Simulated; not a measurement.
All-electron atom: Cf IV in [Rn] 5f8 6d1 (not the ground configuration).

Calculated with a radial shooting solver on a logarithmic mesh with Libxc functionals: scalar-relativistic Kohn-Sham, SCAN, spin-unpolarised, spherical densities, finite nucleus; meta-GGA in the generalised Kohn-Sham scheme; Fermi nuclear charge, rms radius 5.84 fm (estimated from 0.836 A^(1/3) + 0.57 fm).

Energy parts (eV):
total: -895684.28
kinetic: 1082810.09
electron-nucleus: -2291119.26
Hartree: 327047.76
exchange-correlation: -14422.86

Orbitals (lengths in bohr, moments of r in powers of bohr; r(max) is where P^2 peaks):
orbital  occ.  eigenvalue (eV)    r(max)
1s          2        -135662.3  0.007209
2s          2        -26068.75   0.04367
2p          6        -21149.75   0.03806
3s          2        -6757.591    0.1241
3p          6        -5407.484    0.1285
3d         10        -4343.830    0.1056
4s          2        -1819.073    0.2757
4p          6        -1377.873    0.2974
4d         10        -970.9179    0.3001
4f         14        -555.5636    0.2580
5s          2        -442.3946    0.5637
5p          6        -302.1496    0.6295
5d         10        -163.6947    0.7012
6s          2         -88.4591     1.176
6p          6         -54.6138     1.411
5f          8         -37.4012    0.8606
6d          1         -24.9731     1.930

The highest occupied level is 6d at -24.973 eV. The density falls to 0.001 e/bohr^3 at r = 3.59 bohr. The electron density at the nucleus is 1.149e+07 e/bohr^3 (large components only). Summed over all electrons, <r^2> = 51.97 bohr^2, which gives a Langevin (diamagnetic) susceptibility term of -41.2 x 10^-6 cm^3/mol.

Empty levels of this run are not shown, since the potential may be unsettled where no density lies.

The run behind this needed 0.22 s on one thread (processor not recorded).
